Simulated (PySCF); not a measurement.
# ¹⁹F chemical shifts

No relativistic terms, no solvent model, equivalent nuclei averaged, one computed conformer. NMR shieldings at PBE0/pcSseg-1/GIAO; coordinates at the GFN2-xTB level; PySCF 2.14.

Shieldings were converted by a linear fit to measured shifts: ¹⁹F: δ = 146.13 − 0.903σ +14.6 on sp3 carbon (rms 6.0 ppm, 223 shifts, 7.0 ppm with the 5 outliers that the fit left out vs CFCl3, solution or neat liquid). Occasional misses reach two or three times the rms, and more in compound classes unlike the fitted ones.

Question: Give the ¹⁹F shifts of `C=C(C(F)=C(F)F)S(C)(=O)=O`, `N#C[C@@]12C=C[C@H]3[C@@H](C(F)=C1)[C@]32F`.

Answer: 
```tsv
compound	environment	δ (ppm)
[CH2:1]=[C:2]([C:3]([F:4])=[C:5]([F:6])[F:7])[S:8]([CH3:9])(=[O:10])=[O:11]	F7: vinylic fluorine	-92.8
[CH2:1]=[C:2]([C:3]([F:4])=[C:5]([F:6])[F:7])[S:8]([CH3:9])(=[O:10])=[O:11]	F6: vinylic fluorine	-98.4
[CH2:1]=[C:2]([C:3]([F:4])=[C:5]([F:6])[F:7])[S:8]([CH3:9])(=[O:10])=[O:11]	F4: vinylic fluorine	-177.0
[N:1]#[C:2][C@@:3]12[CH:4]=[CH:5][C@H:6]3[C@@H:7]([C:8]([F:9])=[CH:10]1)[C@@:11]23[F:12]	F9: vinylic fluorine	-122.2
[N:1]#[C:2][C@@:3]12[CH:4]=[CH:5][C@H:6]3[C@@H:7]([C:8]([F:9])=[CH:10]1)[C@@:11]23[F:12]	F12: fluorine on an sp3 carbon	-174.5
```

Question: Order these by ¹⁹F shift, lowest first.
A. O=C1CCC[C@@H](F)O1
B. N#Cc1ccc2c(c1)[C@H](F)CC2
C. CC#CC[Si@H](Cl)/C(F)=C/[SiH3]

Answer: B (-175.8 ppm, fluorine on an sp3 carbon), A (-104.1 ppm, fluorine on an sp3 carbon), C (-84.1 ppm, vinylic fluorine).

Run times: 5 timed runs behind this (PBE0/pcSseg-1 NMR shielding; inputs of 15 to 20 atoms) took 31 s to 2.4 min of wall time each (median 77 s), on one thread of Arm Neoverse N1 or Intel Xeon at 2.5 GHz (where recorded). Some hosts were shared, so the times are rough.
